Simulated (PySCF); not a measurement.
Computed shifts of a molecule C3H5BF2O, PBE/pcSseg-1 run with PySCF, GIAO, gas phase, equivalent atoms averaged, in ppm (number of nuclei): ¹³C: 168.0 (1), 167.7 (1), 9.8 (1). ¹⁹F: -170.2 (1), -207.3 (1). ¹H: 8.08 (1), 5.63 (1), 0.91 (3). References: ¹³C against TMS (σ = 182.0 ppm); ¹¹B against BF3 (σ = 83.9 ppm); ¹⁷O against H2O (σ = 334.3 ppm); ¹⁹F against CFCl3 (σ = 133.6 ppm); ¹H against TMS (σ = 31.49 ppm), references at their B3LYP-D3(BJ)/def2-TZVP geometries, non-relativistic. Coordinates come from a PBE0-D3(BJ)/def2-SVP optimisation. Other conformers were not sampled.

### Question
Which molecule gave these data?
A. CB(O)/C(F)=C\F
B. C=C(F)CB(O)F
C. C=C(C)OB(F)F
D. CB(F)[C@H](F)C=O

### Answer
A, CB(O)/C(F)=C\F
